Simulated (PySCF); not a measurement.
This PySCF input asks for the NMR shieldings of `CC[SiH](CC)CCl`, C5H13ClSi; the geometry comes from GFN2-xTB.

```python
import basis_set_exchange as bse
import numpy as np
from pyscf import gto, dft
from pyscf.prop import nmr

atoms = """
C    -2.234584   -1.105704    1.139057
C    -1.846673    0.115587    0.312253
Si   -0.172953   -0.085275   -0.572290
C     1.257041   -0.238802    0.677676
C     2.632757   -0.336488    0.023771
C     0.119300    1.461563   -1.670006
Cl    0.226054    2.908595   -0.631324
H    -1.493317   -1.298674    1.910398
H    -2.303009   -1.987746    0.507225
H    -3.198029   -0.956337    1.623305
H    -2.628813    0.306391   -0.424428
H    -1.818281    0.989585    0.965367
H    -0.191389   -1.236254   -1.494563
H     1.098791   -1.121393    1.299307
H     1.249755    0.620388    1.351558
H     3.409082   -0.459136    0.777097
H     2.851189    0.565438   -0.542019
H     2.677890   -1.184659   -0.655420
H     1.050148    1.410254   -2.227918
H    -0.690108    1.643345   -2.372081
"""
names = dict.fromkeys(["C", "Si", "Cl", "H"], "pcSseg-1")
basis = {el: gto.basis.parse(bse.get_basis(n, elements=[el], fmt="nwchem")) for el, n in names.items()}
mol = gto.M(atom=atoms, basis=basis, charge=0, verbose=0)
mf = dft.RKS(mol, xc="PBE0")
mf.grids.level = 2
mf.grids.alignment = dft.numint.BLKSIZE   # the property module wants whole blocks of grid points
mf.conv_tol = 1e-9
mf.kernel()

calc = nmr.RKS(mf)   # GIAO
C = mf.mo_coeff
Co = C[:, mf.mo_occ > 0]
resp = mf.gen_response(singlet=True, hermi=2)
def vind(x):   # induced exchange potential for any number of trial vectors
    d = np.einsum("pi,xij,qj->xpq", C, 2 * x.reshape(-1, C.shape[1], Co.shape[1]), Co, optimize=True)
    return np.einsum("xpq,pi,qj->xij", resp(d - d.transpose(0, 2, 1)), C, Co, optimize=True).ravel()
mo1, _ = nmr.rhf.solve_mo1(calc, with_cphf=vind)
sigma = calc.kernel(mo1)
for i, s in enumerate(sigma):   # ppm
    print("%2d %-2s %9.2f" % (i, mol.atom_pure_symbol(i), np.trace(s) / 3))
```

Problem. What are the results?

Solution. 
```
 0 C     176.91
 1 C     180.15
 2 Si    357.65
 3 C     183.48
 4 C     177.20
 5 C     155.72
 6 Cl    951.40
 7 H      30.85
 8 H      30.80
 9 H      30.29
10 H      31.10
11 H      30.56
12 H      27.52
13 H      30.94
14 H      30.68
15 H      30.28
16 H      30.70
17 H      30.90
18 H      28.66
19 H      28.83
```

These numbers come from an equivalent density-fitted implementation of the same equations, which agrees with the script to about 0.01 ppm for H and up to a few tenths of a ppm for heavy atoms, so last digits may differ.

Problem. Turn these shieldings into chemical shifts. δ = σ(ref) − σ, references computed at the same level: 13C (σ = 186.93 ppm), 29Si (σ = 349.16 ppm), 1H (σ = 31.72 ppm) vs TMS; HCl for 35Cl (σ = 949.78 ppm).

Solution. Averaging equivalent atoms: C 5: 31.2; C 0/4: 9.9; C 1/3: 5.1; Si 2: -8.5; Cl 6: -2; H 12: 4.20; H 18/19: 2.97; H 7/8/9/15/16/17: 1.08; H 11/13: 0.97; H 10/14: 0.82 ppm. 

Size and cost of the density-fitted run: 198 basis functions, 41 s wall time on 1 thread of an Arm Neoverse V1, shared host; peak memory 0.88 GiB.
